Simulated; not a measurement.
Compare A (`C1[SiH2][SiH2][Te]1`) with its isomer B (`C[SiH]1[SiH2][Te]1`).

Computed with an electronic-structure code on PBE0-D4/def2-TZVP structures; ΔE is electronic, products minus reactants. CCSD(T)/CBS adds triple-zeta CCSD(T) − MP2 to the extrapolated MP2 energy (def2 sets, frozen cores). DFT in def2-TZVPP. B3LYP here is the variant with VWN-RPA as its local correlation; programs differ in this. Elements past krypton have def2 core potentials. For Te outer-core shells are correlated without core-valence functions, which leaves a few kJ/mol of doubt a bond.

Task: Which isomer does CCSD(T)/CBS put lower? Give the gap. (An estimate is asked.)

Result: The calculation gave: B, by 65.5 kJ/mol.

Task: Give E(B) − E(A) in kJ/mol with CCSD(T)/def2-TZVPP, B3LYP-D4, MP2/def2-TZVPP, ωB97M-V, r2SCAN-D4, PBE0-D4, CCSD/def2-TZVPP. (An estimate is asked.)

Result: the program gave: CCSD(T)/def2-TZVPP -63.3, B3LYP-D4 -65.6, MP2/def2-TZVPP -70.7, ωB97M-V -66.7, r2SCAN-D4 -77.8, PBE0-D4 -72.8, CCSD/def2-TZVPP -62.7. None reverses the order clearly.

Largest T1 diagnostic: 0.012.

The D4 term adds +4.3 kJ/mol with B3LYP and +1.9 kJ/mol with PBE0; it sums over pairs of atoms, weighted by their polarisabilities, and B3LYP, whose exchange is more repulsive, gets the larger term.

Wall times of runs on species here (10 atoms): PBE0-D4/def2-TZVPP single point (2 runs), 3.1 to 3.3 s each; r2SCAN-D4/def2-TZVPP single point (2 runs), 4.8 to 5.5 s each; wB97M-V/def2-TZVPP single point (2 runs), 12 to 13 s each; CCSD(T)/def2-TZVPP single point (2 runs), 2.4 to 2.8 min each. They ran on 4 threads of Arm Neoverse V2. The hosts were shared, so the times are rough. The program was a development build.
